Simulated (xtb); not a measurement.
F6Zr (SMILES [F][Zr-2]([F])([F])([F])([F])[F]), charge -2, singlet, geometry from GFN2-xTB (such geometries of metal compounds can be far from the true shape). Base run: GFN2-xTB (xtb).

Geometry (Å):
```xyz
7

Zr     0.0000     0.0000     0.0000
F      1.2218    -0.5162    -1.4794
F     -1.2218     0.5162     1.4794
F     -1.2389     0.8303    -1.3129
F     -0.9593    -1.7298    -0.1888
F      0.9593     1.7298     0.1888
F      1.2389    -0.8303     1.3129
```
Charge -2, spin multiplicity 1.
All else is at xtb's defaults.
Base energy -31.03262 Eh.

The base run was repeated with changes; each row names its change, and settings that it needs were set with it.

| change | ΔE vs base (eV) | SCF cycles |
|---|---|---|
| base | 0.00 | 8 |
| charge = 0; multiplicity = 1 | 17.70 | 11 |
| charge = -2; multiplicity = 3 | 6.52 | 12 |
| charge = -2; multiplicity = 5 | 13.80 | 13 |
| charge = -1; multiplicity = 2 | 5.76 | 11 |
| charge = -1; multiplicity = 4 | 12.36 | 13 |
| charge = -3; multiplicity = 2 | 6.95 | 8 |

All states are at the same geometry, so the differences are vertical. In GFN-xTB differences between charges lack an empirical shift and aren't ionisation energies, and spin states lack spin polarisation.
